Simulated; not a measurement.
Consider the redistribution: `FC[SiH2][SnH2][F]` + `BC` → `[CH3][SnH2][F]` + `B[SiH2]CF`.

Gas-phase electronic energies from the program, PBE0-D4/def2-TZVP geometries. CBS: MP2 limit from def2 TZ/QZ plus the TZ coupled-cluster correction, frozen cores. This one scheme is used for every species. DFT in def2-TZVPP. B3LYP here is the variant with VWN-RPA as its local correlation; programs differ in this. def2 core potentials past Kr. For Sn outer-core shells are correlated without core-valence functions, which leaves a few kJ/mol of doubt a bond. One conformer a species, not always the lowest.

Is it downhill or uphill in electronic energy at CCSD(T)/CBS, and by how much? (An estimate is asked.)

Computed: Uphill: ΔE = +13.9 kcal/mol.

What do these levels give: PBE0-D4, B3LYP-D4, PBE0, CCSD/def2-TZVPP, MP2/def2-QZVPP, SCS-MP2/def2-QZVPP? (An estimate is asked.)

The calculation gave: PBE0-D4 15.9, B3LYP-D4 15.8, PBE0 15.6, CCSD/def2-TZVPP 13.2, MP2/def2-QZVPP 14.3, SCS-MP2/def2-QZVPP 13.7 kcal/mol.

Largest T1 diagnostic among the species: 0.013.

Wall-clock times of runs on species here (7 to 11 atoms): PBE0-D4/def2-TZVPP single point (4 runs), 1.3 to 6 s each; PBE0-D4/def2-TZVP vibrational analysis (3 runs), 38 s to 1.9 min each. They ran on 2 threads of AMD EPYC 7R13 or Arm Neoverse V2 (where recorded). Some hosts were shared, and the program was a development build.
